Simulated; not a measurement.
Input:

Input:
```yaml
crystal:
  periodic: [false, false, false]
  atoms:
    - {symbol: Mg, position_ang: [-0.00000000, -0.00000000, -0.75643864]}
    - {symbol: O, position_ang: [0.00000000, 0.00000000, 1.13465797]}
basis:
  gaussian:
    orbitals: def2-TZVP
hamiltonian:
  xc: {name: HF}
magnetization: {spin_polarized: true, initial_magnetization: 2}
relax: {f_tol: 0.003, max_steps: 100}
```

**Question.** What final total energy does it print?

**Answer.** -274.47052 Eh (HF/def2-TZVP). The basis has 63 functions.

This is an excited triplet: at this geometry the singlet lies 0.07 eV lower at CCSD(T)/CBS(def2-TZVPPD,def2-QZVPPD).
